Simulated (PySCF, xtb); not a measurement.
Al(H)2(F)(HNMe2) (C2H9AlFN), SMILES CNC.[AlH2][F] (of its parts, which are bonded in the computed structure), neutral, multiplicity 1.

Harmonic wavenumbers (cm⁻¹) from GFN2-xTB run with xtb at its own minimum, in rising order: 58, 114, 122, 171, 192, 243, 350, 416, 456, 464, 670, 718, 829, 947, 962, 1004, 1056, 1162, 1204, 1228, 1350, 1409, 1419, 1463, 1471, 1473, 1482, 1754, 1776, 2954, 2956, 3012, 3023, 3025, 3029, 3290.

Q: What does PBE0-D3(BJ)/def2-SVP run with PySCF give at its own minimum? (Estimate from the structure and the level; the computed values follow.)

A: 63, 143, 203, 229, 240, 275, 378, 463, 538, 576, 731, 755, 816, 951, 1020, 1037, 1091, 1182, 1245, 1267, 1420, 1433, 1450, 1470, 1480, 1486, 1488, 1885, 1895, 3054, 3055, 3155, 3158, 3182, 3196, 3522. Paired by order, the mean absolute difference is 64 cm⁻¹ and the zero-point energies are 67.6 and 70.8 kcal/mol.
